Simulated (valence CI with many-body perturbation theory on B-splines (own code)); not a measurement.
# Db XLIII: what the settings do

Calculated by configuration interaction combined with many-body perturbation theory (CI+MBPT): three valence electrons over a frozen Dirac-Fock core [Kr] 4d10 4f14, a basis of 6 s, 6 p, 5 d, 3 f, 1 g functions for each j, with the one-electron correlation potential Σ1 (screened to all orders), the two-electron term Σ2, the three-electron term Σ3, Breit, model QED; selected single and double excitations, second order for the rest, scaled by the run's own slope (own B-spline code, finite nucleus).

The last digits are not significant, and no measured levels were compared; by estimate large intervals hold to a few tenths of a per cent, small ones and those within an open d or f shell to about a per cent. The list stops below the first excitations out of the core. The start configuration was taken from a lighter ion of the sequence.

The reference run has the lowest level (5s^2 5p1/2) J=1/2 and an ionisation energy of 1783.87 eV. Its largest variational space holds 1694 state functions.

Levels are named by their leading jj configuration (3d3/2^4 stands for four electrons in 3d with j = 3/2), which in mixed levels can hold well under half, so a name can repeat and another be missing. Letters in brackets count levels of one name in rising energy.

Changed runs:
A. scale of Σ2 1 → 0.8
B. highest l with Σ1, explicit Σ2 and valence Breit (higher l get mean screening factors) 3 → 0
C. screening of Σ1 on → off; scale of Σ1 1 → 0
D. start configuration 5s2 5p1 → 5s2 5p2 (bad on purpose)

Excitation energies of the reference run in cm⁻¹, and shifts in cm⁻¹:

```
                     Level  Reference      A       B      C
        (5s 5p1/2^2) J=1/2     778568   -181    +500   +461
        (5s^2 5p3/2) J=3/2    1422200   -573   -6621  -7598
(5s 5p1/2 5p3/2) J=3/2 [a]    2111670  -2092  -12789  -7077
    (5s 5p1/2 5p3/2) J=5/2    2167730  -1306   -8631  -7125
(5s 5p1/2 5p3/2) J=3/2 [b]    2236590    +76   -1952  -7173
    (5s 5p1/2 5p3/2) J=1/2    2242020   +841   +1989  -7125
    Ionisation energy (eV)    1783.87  -0.10   +4.33  -3.42
```

Run D: It gave no result: the electrons of core and valence do not add up to the charge. The program said: "core and valence hold 64 electrons, the ion has 63".

Time and hardware: 4 of the runs behind this needed 40 to 59 s of wall time each, on one thread of Arm Neoverse V2. The hosts were shared with other jobs.
